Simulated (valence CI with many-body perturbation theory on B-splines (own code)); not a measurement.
**E1 transitions of Db⁸⁹⁺**

Calculated by relativistic CI+MBPT: six valence electrons over a frozen Dirac-Fock core [Ne], radial functions for each j: 9 s, 9 p, 8 d, 6 f, 3 g, 1 h, with the one-electron correlation potential Σ1 (screened to all orders), the two-electron term Σ2, the three-electron term Σ3, Breit, model QED; selected single and double excitations, second order for the rest, scaled by the run's own slope (own B-spline code, finite nucleus).

The last digits are not significant, and no measured levels were compared; by estimate large intervals hold to a few tenths of a per cent, small ones and those within an open d or f shell to about a per cent. Among the levels kept, up to 1500 cm⁻¹ of a level comes from second order outside the variational space, and about a tenth of that is noise between levels of different J, which matters for small intervals.

Lines 151 to 175 of 175 in falling wavelength, among levels below 2856.4 eV, chosen from the strongest by gf and those to the six lowest levels. Wavelengths and rates use the calculated energies. Electric multipoles are in the length gauge with retardation, E1 and E2 with the static RPA response of the core. Weak lines are less certain than strong ones. Lines between different terms over intervals too small for the method are left out, as are lines whose strength nearly cancels. The highest levels of a list are the least certain.

Levels are named by their leading jj configuration (3d3/2^4 stands for four electrons in 3d with j = 3/2), which in mixed levels can hold well under half, so a name can repeat and another be missing. Letters in brackets count levels of one name in rising energy.

```tsv
λ vac (nm)	Upper	Lower	A (s⁻¹)	log gf	Branch %
0.5132	(3s 3p1/2^2 3p3/2^2 3d3/2) J=2 [b]	(3s^2 3p1/2^2 3p3/2 3d3/2) J=1	9.39e+11	-1.73	4.6
0.5130	(3s 3p1/2^2 3p3/2^2 3d3/2) J=2 [b]	(3s^2 3p1/2^2 3p3/2 3d3/2) J=3	1.87e+13	-0.43	92.2
0.5129	(3s^2 3p1/2 3p3/2 3d3/2^2) J=3 [a]	(3s^2 3p1/2^2 3p3/2 3d3/2) J=2	4.70e+12	-0.89	29.1
0.5124	(3s^2 3p1/2 3p3/2^2 3d3/2) J=3 [a]	(3s^2 3p1/2^2 3p3/2^2) J=2	1.08e+12	-1.53	93.4
0.5117	(3s^2 3p1/2 3p3/2^2 3d3/2) J=1 [b]	(3s^2 3p1/2^2 3p3/2^2) J=2	7.76e+12	-1.04	56.0
0.5107	(3s^2 3p1/2 3p3/2 3d3/2^2) J=4	(3s^2 3p1/2^2 3p3/2 3d3/2) J=3	2.67e+13	-0.03	99.8
0.5105	(3s^2 3p1/2 3p3/2 3d3/2^2) J=3 [b]	(3s^2 3p1/2^2 3p3/2 3d3/2) J=3	1.02e+13	-0.55	14.8
0.5101	(3s 3p1/2^2 3p3/2^2 3d3/2) J=2 [b]	(3s^2 3p1/2^2 3p3/2 3d3/2) J=2	3.68e+11	-2.14	1.8
0.5078	(3s 3p1/2^2 3p3/2^2 3d3/2) J=1 [c]	(3s^2 3p1/2^2 3p3/2 3d3/2) J=0	4.56e+13	-0.28	53.5
0.5077	(3s 3p1/2^2 3p3/2^2 3d3/2) J=1 [c]	(3s^2 3p1/2^2 3p3/2 3d3/2) J=1	3.67e+13	-0.37	43.0
0.5077	(3s^2 3p1/2 3p3/2 3d3/2^2) J=3 [b]	(3s^2 3p1/2^2 3p3/2 3d3/2) J=2	5.89e+13	0.20	85.1
0.5063	(3s 3p1/2^2 3p3/2^2 3d3/2) J=2 [c]	(3s^2 3p1/2^2 3p3/2 3d3/2) J=1	5.89e+13	0.05	51.2
0.5061	(3s 3p1/2^2 3p3/2^2 3d3/2) J=2 [c]	(3s^2 3p1/2^2 3p3/2 3d3/2) J=3	6.90e+11	-1.88	0.6
0.5053	(3s^2 3p1/2 3p3/2^2 3d3/2) J=2 [b]	(3s^2 3p1/2^2 3p3/2^2) J=2	3.94e+12	-1.12	98.5
0.5046	(3s 3p1/2^2 3p3/2^2 3d3/2) J=1 [c]	(3s^2 3p1/2^2 3p3/2 3d3/2) J=2	2.85e+12	-1.49	3.3
0.5033	(3s 3p1/2^2 3p3/2^2 3d3/2) J=2 [c]	(3s^2 3p1/2^2 3p3/2 3d3/2) J=2	5.52e+13	0.02	48.0
0.5010	(3s^2 3p1/2 3p3/2^2 3d3/2) J=1 [c]	(3s^2 3p1/2^2 3p3/2^2) J=0	1.39e+13	-0.80	14.9
0.5005	(3s^2 3p1/2 3p3/2^2 3d3/2) J=3 [b]	(3s^2 3p1/2^2 3p3/2^2) J=2	7.13e+13	0.27	99.9
0.4969	(3s^2 3p1/2 3p3/2^2 3d3/2) J=2 [c]	(3s^2 3p1/2^2 3p3/2^2) J=2	1.19e+14	0.34	100.0
0.4962	(3s^2 3p1/2 3p3/2^2 3d3/2) J=1 [d]	(3s^2 3p1/2^2 3p3/2^2) J=0	9.74e+13	0.03	49.8
0.4947	(3s^2 3p1/2 3p3/2^2 3d3/2) J=1 [c]	(3s^2 3p1/2^2 3p3/2^2) J=2	7.96e+13	-0.06	85.1
0.4900	(3s^2 3p1/2 3p3/2^2 3d3/2) J=1 [d]	(3s^2 3p1/2^2 3p3/2^2) J=2	9.83e+13	0.03	50.2
0.4418	(3s^2 3p1/2 3p3/2^2 3d5/2) J=1	(3s^2 3p1/2^2 3p3/2^2) J=0	6.94e+10	-3.22	6.3
0.4411	(3s^2 3p1/2 3p3/2^2 3d5/2) J=3	(3s^2 3p1/2^2 3p3/2^2) J=2	1.05e+10	-3.67	12.5
0.4369	(3s^2 3p1/2 3p3/2^2 3d5/2) J=1	(3s^2 3p1/2^2 3p3/2^2) J=2	1.52e+10	-3.88	1.4
```

(1) How does gf follow from A for the line at 0.5107 nm?

## Answers

(1) gf = 1.4992 × (2J+1)_upper × A / σ², with σ = 19582337 cm⁻¹ and 2J+1 = 9: gf = 0.940.

The run behind this took 5.5 min (wall time) on one thread of Intel Xeon at 2.3 GHz. The host was shared, so the time is rough.
